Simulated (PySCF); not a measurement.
# 15N chemical shifts

In vacuum, one averaged value for each set of equivalent atoms, non-relativistic, one computed conformer. NMR shieldings at PBE0/pcSseg-1/GIAO; GFN2-xTB structure; PySCF 2.14.0 with density-fitted response routines.

Shieldings were converted by a linear fit to measured shifts: 15N: δ = -148.07 − 0.921σ (rms 6.3 ppm, 71 shifts vs CH3NO2, solution or neat liquid). Occasional misses reach two or three times the rms, and more in compound classes unlike the fitted ones.

Give the 15N shifts of `C1=NCC[C@H](C2CCC2)C1`, `CN[Si@H]1N[SiH2]C[SiH2]O1`, `C[SiH2]C[Si@@H](C#N)N(C)C`, `C=NC[SiH2][Si@@H](O)N[SiH3]`, `C/C=C1/[C@@H](/C=N\C)[C@H]1CC`, `C=N[C@H]1CCCC12CCC2`, `CN(C)[SiH2]C[SiH2]CC#N`.

Answers


| compound | environment | δ (ppm) |
| --- | --- | --- |
| C1=NCC[C@H](C2CCC2)C1 | imine nitrogen | -45.0 |
| [CH3:1][NH:2][Si@H:3]1[NH:4][SiH2:5][CH2:6][SiH2:7][O:8]1 | N4: nitrogen bonded to 2 Si, H, in a 6-membered ring | -359.9 |
| [CH3:1][NH:2][Si@H:3]1[NH:4][SiH2:5][CH2:6][SiH2:7][O:8]1 | N2: nitrogen bonded to C, Si, H | -363.0 |
| [CH3:1][SiH2:2][CH2:3][Si@@H:4]([C:5]#[N:6])[N:7]([CH3:8])[CH3:9] | N6: nitrile nitrogen | -62.1 |
| [CH3:1][SiH2:2][CH2:3][Si@@H:4]([C:5]#[N:6])[N:7]([CH3:8])[CH3:9] | N7: nitrogen bonded to 2 C, Si | -374.5 |
| [CH2:1]=[N:2][CH2:3][SiH2:4][Si@@H:5]([OH:6])[NH:7][SiH3:8] | N2: imine nitrogen | -17.6 |
| [CH2:1]=[N:2][CH2:3][SiH2:4][Si@@H:5]([OH:6])[NH:7][SiH3:8] | N7: nitrogen bonded to 2 Si, H | -382.6 |
| C/C=C1/[C@@H](/C=N\C)[C@H]1CC | imine nitrogen | -50.1 |
| C=N[C@H]1CCCC12CCC2 | imine nitrogen | -7.7 |
| [CH3:1][N:2]([CH3:3])[SiH2:4][CH2:5][SiH2:6][CH2:7][C:8]#[N:9] | N9: nitrile nitrogen | -122.4 |
| [CH3:1][N:2]([CH3:3])[SiH2:4][CH2:5][SiH2:6][CH2:7][C:8]#[N:9] | N2: nitrogen bonded to 2 C, Si | -379.8 |

Timing: 6 timed runs behind this (PBE0/pcSseg-1 NMR shielding; inputs of 20 to 25 atoms) took 40 to 99 s of wall time each (median 63 s), on one thread of Arm Neoverse V1 or Intel Xeon 6975P-C (where recorded). Some hosts were shared, so the times are rough.
